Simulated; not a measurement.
The numbers below are computed, except where a source is named.
Trend from Rf2+ to Hs2+: ionisation energy by Delta-SCF between NIST ground configurations, and size. Level of theory: scalar-relativistic Kohn-Sham, LDA (Slater exchange, Perdew-Wang correlation), spin-polarised, spherical densities, finite nucleus; open shells are filled with parallel spins first (spin-orbit coupling, left out, can overturn this in heavy ions); Fermi nuclear charge, rms radius of each element as measured or else 0.836 A^(1/3) + 0.57 fm (a radial shooting solver on a logarithmic mesh with Libxc functionals).

species      configuration  configuration of the ion  IE (eV)  NIST (eV)       kind  -e(HOMO) (eV)  outermost  <r> outermost (bohr)
Rf2+         [Rn] 5f14 7s2             [Rn] 5f14 7s1   24.254      23.84     theory    20.663 (7s)         7s                  2.81
Db2+     [Rn] 5f14 6d2 7s1             [Rn] 5f14 6d2   25.520         23     theory    19.682 (6d)         7s                  2.73
Sg2+     [Rn] 5f14 6d3 7s1             [Rn] 5f14 6d3   26.902       25.8  semi-emp.    21.333 (6d)         7s                  2.63
Bh2+     [Rn] 5f14 6d4 7s1             [Rn] 5f14 6d4   28.211       26.7  semi-emp.    22.937 (6d)         7s                  2.54
Hs2+     [Rn] 5f14 6d5 7s1         [Rn] 5f14 6d4 7s1   29.933       29.3  semi-emp.    24.505 (6d)         7s                  2.46

Reference values: NIST Atomic Spectra Database (exp. = measured, semi-emp. = semi-empirical, theory = theoretical value adopted there). Open shells are spherical and high-spin; term and fine-structure splittings are not resolved. Spin-orbit splitting is averaged out at the scalar-relativistic level.

Cost: 10 timed runs behind this needed 0.29 to 0.31 s of wall time each (median 0.3 s), on one thread (processor not recorded).
